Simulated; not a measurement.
Sg III, configuration [Rn] 5f14 6d3 7s1 (the NIST ground configuration).

Method: scalar-relativistic Kohn-Sham, PBE, spin-unpolarised, spherical densities, finite nucleus; Fermi nuclear charge, rms radius 5.97 fm (estimated from 0.836 A^(1/3) + 0.57 fm); computed with a radial shooting solver on a logarithmic mesh with Libxc functionals.

Energy parts (eV):
part                       energy
total                 -1100794.66
kinetic                1394535.40
electron-nucleus      -2876046.70
Hartree                 397414.22
exchange-correlation    -16697.58

Orbitals (lengths in bohr, moments of r in powers of bohr; r(max) is where P^2 peaks):
orbital  occ.  eigenvalue (eV)    r(max)      <r>   <1/r>
1s          2        -165718.9  0.006076  0.01087   163.2
2s          2        -32862.95   0.03813  0.04558   38.56
2p          6        -25620.62   0.03432  0.04466   29.09
3s          2        -8676.471    0.1094   0.1184   13.93
3p          6        -6726.212    0.1161   0.1263   11.35
3d         10        -5398.020   0.09577   0.1159   10.31
4s          2        -2406.517    0.2424   0.2530   6.108
4p          6        -1773.685    0.2667   0.2796   5.115
4d         10        -1267.499    0.2692   0.2886   4.597
4f         14        -776.0428    0.2283   0.2762   4.250
5s          2        -596.9894    0.4875   0.5059   2.864
5p          6        -390.2619    0.5516   0.5794   2.389
5d         10        -211.4958    0.6104   0.6616   2.023
5f         14         -47.9133    0.7031   0.8608   1.522
6s          2        -108.7199    0.9977    1.080   1.245
6p          6         -58.3137     1.216    1.362  0.9543
6d          3         -20.1442     1.679    2.058  0.6170
7s          1         -21.7516     2.383    2.665  0.4730

The highest occupied level is 6d at -20.144 eV. The density falls to 0.001 e/bohr^3 at r = 4.08 bohr. For comparison, the ionisation energy in NIST's Atomic Spectra Database is 25.8 eV (semi-empirical). In exact Kohn-Sham theory the highest level is minus the ionisation energy, but local and semilocal functionals leave it too shallow, through self-interaction and a potential that decays too fast; potentials with the right tail come closer. Summed over all electrons, <r^2> = 60.93 bohr^2, which gives a Langevin (diamagnetic) susceptibility term of -48.3 x 10^-6 cm^3/mol. The electron density at the nucleus is 2.341e+07 e/bohr^3 (large components only).

Beside tabulated values, note that spin-unpolarised runs miss the spin-polarisation part of the exchange energy of open shells, and scalar-relativistic runs lack spin-orbit coupling.

The calculation behind this took 0.17 s on one thread (processor not recorded).
